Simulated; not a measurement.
`F[C@H]1C[C@@H]1[AlH2]` + CH₃OH → `C[O][AlH2]` + `FC1CC1` at 600 K and 1 bar (ligand exchange at the Al–C bond).

Gas-phase electronic energies from the program, PBE0-D4/def2-TZVP geometries. CCSD(T)/CBS adds triple-zeta CCSD(T) − MP2 to the extrapolated MP2 energy (def2 sets, frozen cores). This one scheme is used for every species.

| species | CCSD(T)/CBS energy (Eh) | H − E (kJ/mol) | S (J/(mol·K)) |
| --- | --- | --- | --- |
| `F[C@H]1C[C@@H]1[AlH2]` | -459.51455 | 261.4 | 424.0 |
| CH₃OH | -115.61712 | 163.6 | 277.3 |
| `C[O][AlH2]` | -358.26893 | 190.1 | 361.4 |
| `FC1CC1` | -216.91305 | 234.5 | 334.3 |

H − E and S are ideal-gas, rigid-rotor, harmonic terms from PBE0-D4/def2-TZVP, for one conformer and one mirror image of each species. 1 Eh = 2625.50 kJ/mol, R = 8.31446 J/(mol·K).

Q: By hand: ΔE, ΔH, ΔS and ΔG.

A: ΔE = (-358.26893) + (-216.91305) − (-459.51455) − (-115.61712) = -0.05031 Eh = -132.1 kJ/mol. Δ(H − E) = 190.1 + 234.5 − 261.4 − 163.6 = -0.4, so ΔH = -132.5 kJ/mol. ΔS = 361.4 + 334.3 − 424.0 − 277.3 = -5.6 J/(mol·K). ΔG = -132.5 − 600 × (-5.6)/1000 = -129.1 kJ/mol.

Q: By hand: the equilibrium constant, and the temperature at which ΔG would vanish if ΔH and ΔS stayed fixed.

A: log₁₀ K = −ΔG/(RT ln 10) = 11.2. ΔG = 0 at ΔH/ΔS = 23661 K, far beyond where these terms or the molecules hold.

The number of gas molecules stays the same, so ΔS is small and ΔH decides. A doubt of 5 kJ/mol in ΔE shifts log₁₀ K by 0.4 here. Other conformers and mirror images would add mixing entropy, several J/(mol·K) or more a flexible species. These are equilibria of isolated gas molecules and say nothing of rates. Largest T1 diagnostic: 0.012 (customary marks: 0.02 for closed shells, 0.045 for open ones).

Wall-clock times of runs on species here (6 to 11 atoms): PBE0-D4/def2-TZVP relaxation (4 runs), 6 to 25 s each; PBE0-D4/def2-TZVP vibrational analysis (4 runs), 27 s to 1.7 min each. They ran on 2 to 4 threads of Arm Neoverse V2 (where recorded). Some hosts were shared with other jobs. The program was a development build.
